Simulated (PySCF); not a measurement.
Input of a run (PBE0-D3(BJ)/def2-SVP geometry optimisation, gas phase (PySCF 2.14.0)), started from a GFN2-xTB structure with every atom displaced at random (by about 0.01 Å):
```
{"job": {"xc": "PBE0", "basis": "def2-SVP", "d3": "d3bj", "grid": 1, "shake": 0.01, "kind": "geom"}, "charge": 0, "multiplicity": 1}
C     -2.366690    -0.150290    -0.113190
C     -1.641380    -0.284090     1.187470
S     -0.127230    -1.293260     0.966260
Al     1.268720     0.362550     0.389690
C      3.114220     0.038820    -0.145850
H     -3.318840     0.425350     0.046200
H     -1.767280     0.423630    -0.836010
H     -2.605630    -1.093600    -0.544600
H     -1.351750     0.705710     1.606740
H     -2.233800    -0.812120     1.941180
H      0.534980     1.737000     0.497240
H      3.634820     0.963790    -0.435060
H      3.168070    -0.651280    -0.979400
H      3.684630    -0.387290     0.691580
```

Output (energies in Eh, forces in Eh/bohr):
```
step   0  E = -759.71317557  max force = 0.036561
step   1  E = -759.71714526  max force = 0.004899
step   2  E = -759.71728332  max force = 0.001131
step   3  E = -759.71731127  max force = 0.000684
step   4  E = -759.71731645  max force = 0.000298
optimisation converged
```

Problem. Summarise the run.

Solution. The energy falls by 10.9 kJ/mol over 5 energy and gradient evaluations, the largest force component goes from 0.0366 to 3.0e-04 Eh/bohr, and the atoms move by 0.123 Å rms after alignment. The bond that changes most is S3–Al4 (ends: sulfur bonded to Al and C; aluminium bonded to C, S and H), which shortens by 0.057 Å. Bonds longer at the end by more than 0.005 Å: 6 of 13; shorter: 3. Among the angles that change most is S3–Al4–H11, from 109.9° to 116.1°. The energy never rose by more than 1e-6 Eh on the way. The first step brought 96 % of the lowering.

Problem. What are the final bond lengths?

Solution. C1–C2 1.515 Å, C2–S3 1.839 Å, S3–Al4 2.184 Å, Al4–C5 1.951 Å, C1–H6 1.102 Å, C1–H7 1.101 Å, C1–H8 1.100 Å, C2–H9 1.100 Å, C2–H10 1.100 Å, Al4–H11 1.592 Å, C5–H12 1.101 Å, C5–H13 1.103 Å, C5–H14 1.103 Å. Numbering counts from 1 in the input's order; the species is `[AlH]([S]CC)[CH3]`.

The run used 123 basis functions and 29 SCF cycles in all.

No frequency check. The numbers are those of one conformer.

Shape of the structure used: `[CH3:1][CH2:2][S:3][AlH:4][CH3:5]`: C1–C2–S3–Al4 89°, C2–S3–Al4–C5 -178°.

Run time: the PBE0-D3(BJ)/def2-SVP geometry optimisation behind this (14 atoms in its input) took 29 s of wall time on one thread of Arm Neoverse V1, with a peak memory of 0.51 GiB. The host was shared, so the time is rough.
